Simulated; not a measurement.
`Cl[SiH2][ZnH]` + `CO[SiH3]` → `[SiH3]O[CH2][ZnH]` + `[SiH3]Cl`  (formal exchange of groups at a Zn–Si bond)

Isolated molecules relaxed with PBE0-D4/def2-TZVP; ΔE leaves out vibrations. CBS: MP2 limit from def2 TZ/QZ plus the TZ coupled-cluster correction, frozen cores. This one scheme is used for every species. DFT in def2-TZVPP. HSE06 is defined as in plane-wave codes. Scalar relativity is left out up to krypton. One conformer a species, not always the lowest.

`Cl[SiH2][ZnH]`:

Cartesian coordinates in Å:
```
Cl -0.421 -1.113 -1.993
Si -0.648 0.143 -0.347
Zn 1.293 -0.062 1.023
H -0.874 1.509 -0.894
H -1.918 -0.265 0.315
H 2.568 -0.212 1.896
```

`CO[SiH3]`:

Cartesian coordinates in Å:
```
C -0.095 -1.325 -0.300
O 0.198 -0.360 0.683
Si 0.119 1.253 0.384
H -1.125 -1.230 -0.662
H 0.025 -2.314 0.145
H 0.585 -1.245 -1.157
H 0.486 1.933 1.647
H -1.254 1.648 -0.037
H 1.061 1.639 -0.705
```

`[SiH3]O[CH2][ZnH]`:

```xyz
10

Si    1.697    0.425    0.334
O     0.402   -0.341   -0.328
C    -0.925    0.043    0.063
Zn   -2.180   -1.101   -0.929
H     2.910   -0.186   -0.261
H     1.710    0.258    1.815
H     1.657    1.885    0.038
H    -1.090    1.107   -0.157
H    -1.048   -0.073    1.148
H    -3.134   -2.016   -1.724
```

`[SiH3]Cl`:

```xyz
5

Si    0.095   -0.083   -0.026
Cl   -1.417    1.243    0.391
H     1.306    0.685   -0.392
H    -0.331   -0.943   -1.154
H     0.348   -0.902    1.181
```

```json
{"level": "r2SCAN-D4", "ΔE (kJ/mol)": "55.0", "difference from CCSD(T)/CBS": "4.0"}
{"level": "PBE0-D4", "ΔE (kJ/mol)": "61.2", "difference from CCSD(T)/CBS": "10.2"}
{"level": "ωB97X-V", "ΔE (kJ/mol)": "53.1", "difference from CCSD(T)/CBS": "2.1"}
{"level": "PBE-QIDH", "ΔE (kJ/mol)": "55.5", "difference from CCSD(T)/CBS": "4.5"}
{"level": "PBE", "ΔE (kJ/mol)": "59.4", "difference from CCSD(T)/CBS": "8.4"}
{"level": "BLYP", "ΔE (kJ/mol)": "53.5", "difference from CCSD(T)/CBS": "2.5"}
{"level": "r2SCAN0", "ΔE (kJ/mol)": "58.5", "difference from CCSD(T)/CBS": "7.5"}
{"level": "HSE06", "ΔE (kJ/mol)": "61.8", "difference from CCSD(T)/CBS": "10.8"}
{"level": "BHLYP", "ΔE (kJ/mol)": "57.6", "difference from CCSD(T)/CBS": "6.6"}
{"level": "RPA@PBE/def2-TZVPP", "ΔE (kJ/mol)": "42.6", "difference from CCSD(T)/CBS": "-8.4"}
{"level": "HF/def2-SVP", "ΔE (kJ/mol)": "64.1", "difference from CCSD(T)/CBS": "13.1"}
{"level": "CCSD/def2-SVP", "ΔE (kJ/mol)": "51.8", "difference from CCSD(T)/CBS": "0.8"}
{"level": "CCSD(T)/def2-SVP", "ΔE (kJ/mol)": "50.4", "difference from CCSD(T)/CBS": "-0.6"}
{"level": "MP2/def2-TZVPP", "ΔE (kJ/mol)": "42.6", "difference from CCSD(T)/CBS": "-8.4"}
{"level": "HF/def2-QZVPP", "ΔE (kJ/mol)": "60.6", "difference from CCSD(T)/CBS": "9.6"}
{"level": "MP2/def2-QZVPP", "ΔE (kJ/mol)": "43.9", "difference from CCSD(T)/CBS": "-7.1"}
{"level": "CCSD(T)/CBS", "ΔE (kJ/mol)": "51.0", "difference from CCSD(T)/CBS": "0"}
```

Largest T1 diagnostic among the species: 0.014.

Leaving LDA and LC-ωPBE aside and taking each functional with its dispersion term where it has one, the values, not all of them listed here, spread over 10.5 kJ/mol, from B2PLYP to HSE06-D4. LDA lies −5.0 kJ/mol from PBE without D4. From BLYP to BHLYP (50 % exact exchange), in def2-TZVPP and without D4, ΔE moves by +4.1 kJ/mol. In def2-TZVPP, CCSD(T) changes the Hartree–Fock value by −13.6 kJ/mol (the triples alone add −1.9 kJ/mol) and MP2 by −19.0 kJ/mol.

Wall times of runs on species here (5 to 10 atoms): CCSD(T)/def2-SVP single point (2 runs), 0.91 to 1.6 s each on 2 threads; LC-wPBE/def2-TZVPP single point (2 runs), 2.2 to 2.8 s each on 2 to 4 threads; r2SCAN-D4/def2-TZVPP single point (4 runs), 2.9 to 4.3 s each on 2 to 4 threads; PBE0-D4/def2-TZVP relaxation (4 runs), 5.5 to 26 s each on 2 to 4 threads; CCSD(T)/def2-TZVPP single point (2 runs), 2.6 to 40 s each on 2 threads; PBE0-D4/def2-TZVP vibrational analysis (4 runs), 13 s to 2.2 min each on 2 to 4 threads. They ran on AMD EPYC 7B13 or Arm Neoverse V2 (where recorded). Some hosts were shared, so the times are rough. The program was a development build.
